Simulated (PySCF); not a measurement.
Substituent effects on chemical shifts

Parent skeleton `[SiH3:1][N:2]1[CH2:3][CH2:4][CH2:5][CH2:6]1`; one hydrogen on atom 4 is replaced by X. Hydrogens on one atom are averaged.

Calculated, not measured (PySCF 2.14): GFN2-xTB geometry, shielding tensors at PBE0/pcSseg-1 (GIAO). Non-relativistic, in vacuum, averaged over atoms made equivalent by symmetry, fast rotation or ring inversion, a single conformation.

Referencing at the same level of theory: ²⁹Si and ¹³C and ¹H against TMS; ¹⁵N vs NH3.

Parent (X = H): Si1 -60.0, N2 27.6, C3 52.4, C4 30.8, C5 30.8, C6 52.4, H(Si1) 4.68, H(C3) 3.09, H(C4) 1.80 ppm. Effects are Δδ = δ(X) − δ(H), positive for deshielding.

Problem. Give Δδ (ppm) for X = SOCH3, NHCH3, propynyl, C(S)CH3, CH2NH2, COCH3, CH=NH, N=CH2, CF3.

Solution. 
```tsv
X	SMILES	Si1	N2	C3	C4	C5	C6	H(Si1)	H(C3)	H(C4)
SOCH3	C[S@@](=O)[C@H]1CCN([SiH3])C1	+1.0	+1.2	-4.4	+40.2	+1.7	+1.0	+0.02	+0.52	+1.24
NHCH3	CN[C@H]1CCN([SiH3])C1	+3.9	-4.4	+9.4	+36.3	+5.2	-2.8	+0.06	-0.14	+1.15
propynyl	CC#C[C@H]1CCN([SiH3])C1	+0.8	+12.6	+8.4	+0.0	+9.7	+0.3	-0.05	+0.16	+1.17
C(S)CH3	CC(=S)[C@H]1CCN([SiH3])C1	+4.0	+15.2	+8.5	+37.0	+2.9	+0.6	+0.01	-0.04	+2.16
CH2NH2	NC[C@@H]1CCN([SiH3])C1	+1.4	+8.3	+3.7	+14.7	+5.4	+1.4	-0.04	-0.18	+0.49
COCH3	CC(=O)[C@H]1CCN([SiH3])C1	+1.6	+13.1	+4.6	+23.5	+0.0	+1.1	-0.05	-0.11	+1.36
CH=NH	[H]/N=C\[C@@H]1CCN([SiH3])C1	+1.6	+10.0	+1.9	+23.3	+4.5	+0.8	-0.02	+0.07	+0.58
N=CH2	C=N[C@@H]1CCN([SiH3])C1	+1.3	+12.0	+8.8	+45.0	+10.0	+0.3	-0.02	+0.07	+1.79
CF3	FC(F)(F)[C@H]1CCN([SiH3])C1	+10.5	+10.0	+1.4	+17.8	+0.8	+2.4	+0.03	+0.23	+0.82
```

Problem. Which position responds most, and to which substituents?

Solution. C4: from +0.0 ppm with propynyl to +45.0 ppm with N=CH2.

Experimental scales use liquid or dissolved standards, which lie at an offset from isolated NH3 (liquid NH3: subtract about 20 ppm).

Time and hardware: 10 timed runs behind this (PBE0/pcSseg-1 NMR shielding; inputs of 17 to 22 atoms) took 18 s to 3 min of wall time each (median 79 s), on one thread of various AMD EPYC, Arm Neoverse and Intel Xeon processors (where recorded). Some hosts were shared with other jobs.
